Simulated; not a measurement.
Values are calculated unless marked as measured or tabulated.
Neutral antimony, configuration [Kr] 4d10 5s2 5p3.

Level of theory: Dirac Kohn-Sham, PBE, spin-unpolarised, spherical densities, point nucleus; open shells fill j = l - 1/2 first (a radial shooting solver on a logarithmic mesh with Libxc functionals).

Energy parts (Ry):
total: -12967.03839
kinetic: 13683.84792
electron-nucleus: -31489.08146
Hartree: 5179.41708
exchange-correlation: -341.22193

Orbitals (lengths in bohr, moments of r in powers of bohr; <r^-3> diverges for s and p1/2; r(90%) holds 90 % of the orbital's charge):
orbital,occ.,eigenvalue (Ry),<r^-3>,<r>,r(90%),<r^2>
1s1/2,2,-2225.891,-,0.02842,0.0511,0.001094
2s1/2,2,-338.5911,-,0.1222,0.189,0.01767
2p1/2,2,-316.7520,-,0.1033,0.169,0.01311
2p3/2,4,-298.2439,4596,0.1087,0.177,0.01441
3s1/2,2,-66.36894,-,0.3302,0.486,0.1248
3p1/2,2,-57.44500,-,0.3208,0.483,0.1197
3p3/2,4,-54.02984,865.3,0.3321,0.499,0.1280
3d3/2,4,-38.27854,136.8,0.3033,0.478,0.1092
3d5/2,6,-37.56884,127.3,0.3069,0.483,0.1117
4s1/2,2,-10.91006,-,0.7908,1.14,0.7075
4p1/2,2,-7.89309,-,0.8326,1.22,0.7915
4p3/2,4,-7.26196,159.9,0.8617,1.27,0.8480
4d3/2,4,-2.49612,18.04,1.023,1.58,1.237
4d5/2,6,-2.40479,16.60,1.036,1.60,1.270
5s1/2,2,-0.92989,-,2.232,3.30,5.678
5p1/2,2,-0.37602,-,2.838,4.34,9.392
5p3/2,1,-0.33190,10.96,2.982,4.57,10.39

The highest occupied level is 5p3/2 at -4.516 eV. Summed over all electrons, <r^2> = 61.72 bohr^2, which gives a Langevin (diamagnetic) susceptibility term of -48.9 x 10^-6 cm^3/mol.

The run behind this took 0.18 s (wall time) on one thread (processor not recorded).
